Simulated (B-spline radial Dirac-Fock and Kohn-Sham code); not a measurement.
# Form factor and incoherent scattering function of Fr⁴⁶⁺

System: Fr⁴⁶⁺ in the configuration [Kr] 4d5.

Method: Dirac-Fock densities. Computed with a B-spline atomic structure program. f₀ is the Fourier transform of the spherical electron density, S the Waller-Hartree incoherent function, and s = sin θ/λ. The electron scattering factor follows from the Mott-Bethe formula f_e = 0.023934 Å⁻¹·(Z − f₀)/s².

```
s (Å⁻¹)      f₀       S  f_e (Å)
      0  41.000   0.000        –
   0.05  40.960   0.035  440.768
    0.1  40.841   0.139  110.477
   0.15  40.643   0.311   49.311
    0.2  40.369   0.547   27.901
   0.25  40.022   0.846   17.990
    0.3  39.604   1.201   12.604
   0.35  39.120   1.608    9.355
    0.4  38.573   2.061    7.244
   0.45  37.970   2.556    5.795
    0.5  37.315   3.085    4.757
    0.6  35.874   4.222    3.399
    0.7  34.297   5.429    2.574
    0.8  32.632   6.667    2.033
    0.9  30.927   7.903    1.657
      1  29.222   9.118    1.383
    1.1  27.556  10.296    1.176
    1.2  25.958  11.431    1.015
    1.4  23.049  13.564    0.781
    1.6  20.586  15.519    0.621
    1.8  18.568  17.302    0.506
      2  16.930  18.916    0.419
    2.5  13.902  22.258    0.280
      3  11.557  24.837    0.201
    3.5   9.518  26.952    0.151
      4   7.842  28.751    0.118
      5   5.752  31.611    0.078
      6   4.782  33.707    0.055
```

f₀ starts at the number of electrons, 41, and has fallen to half at s ≈ 1.61 Å⁻¹. The sum of ⟨r²⟩ over the electrons is 2.167 bohr². For an ion f_e diverges as s goes to zero, because of the net charge.
